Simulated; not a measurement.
Reactions of C$_{2}$H$_{9}$BSi$_{2}$, SMILES `C=CB[SiH2][SiH3]`.

Calculated with an electronic-structure code (gas phase, PBE0-D4/def2-TZVP geometries, no zero-point term in ΔE). CBS: MP2 limit from def2 TZ/QZ plus the TZ coupled-cluster correction, frozen cores. This one scheme is used for every species. DFT in def2-TZVPP. For Se outer-core shells are correlated without core-valence functions, which leaves a few kJ/mol of doubt a bond. Scalar relativity is left out up to krypton. One conformer a species, not always the lowest.

| reaction | B2PLYP (kJ/mol) | ωB97M-V (kJ/mol) |
| --- | --- | --- |
| `C=CB[SiH2][SiH3]` + `BNC=C` → `BN(C=C)[SiH2][SiH3]` + `BC=C` | -31 | -37 |
| `C=CB[SiH2][SiH3]` + `CSS` → `CSS[SiH2][SiH3]` + `BC=C` | -66 | -69 |
| `C=CB[SiH2][SiH3]` + `[SiH3]BCl` → `[SiH3]B[SiH2][SiH3]` + `C=CBCl` | -11 | -13 |
| `C=CB[SiH2][SiH3]` + NH₃ → `NB[SiH2][SiH3]` + `C=C` | -120 | -121 |
| `C=CB[SiH2][SiH3]` + `F[Si]([SiH3])(Cl)Cl` → `[SiH3]B[SiH2][SiH3]` + `C=C[Si](F)(Cl)Cl` | 28 | 22 |
| `C=CB[SiH2][SiH3]` + `O[SiH2]SC[SiH3]` → `C=CBC[SiH3]` + `O[SiH2]S[SiH2][SiH3]` | -149 | -155 |
| `C=CB[SiH2][SiH3]` + `NC[SeH]` → `C=CC(N)[SeH]` + `B[SiH2][SiH3]` | 49 | 46 |
| `C=CB[SiH2][SiH3]` → `BC1C[SiH2][SiH2]1` | -5 | -31 |
| `C=CB[SiH2][SiH3]` → `CB[SiH]1C[SiH2]1` | -29 | -50 |
| `C=CB[SiH2][SiH3]` + `[OH][AlH2]` → `[AlH2][O]B[SiH2][SiH3]` + `C=C` | -113 | -112 |

Problem. Give the CCSD(T)/CBS values in the same order. (Best estimate.)

Solution. Computed: -37, -70, -13, -116, 23, -152, 43, -21, -42, -110 kJ/mol.

Largest T1 diagnostic: 0.015, for `[SiH3]B[SiH2][SiH3]`.

Wall times of runs on species here (4 to 16 atoms): PBE0-D4/def2-TZVPP single point (24 runs), 0.46 to 12 s each on 2 to 4 threads, plus one NVIDIA H100 GPU for one of the runs; PBE0-D4/def2-TZVP vibrational analysis (14 runs), 7.5 s to 4.3 min each on 2 to 4 threads, plus one NVIDIA H100 GPU for one of the runs. They ran on various AMD EPYC, Arm Neoverse and Intel Xeon processors (where recorded). Some hosts and some GPUs were shared with other jobs. The program was a development build.
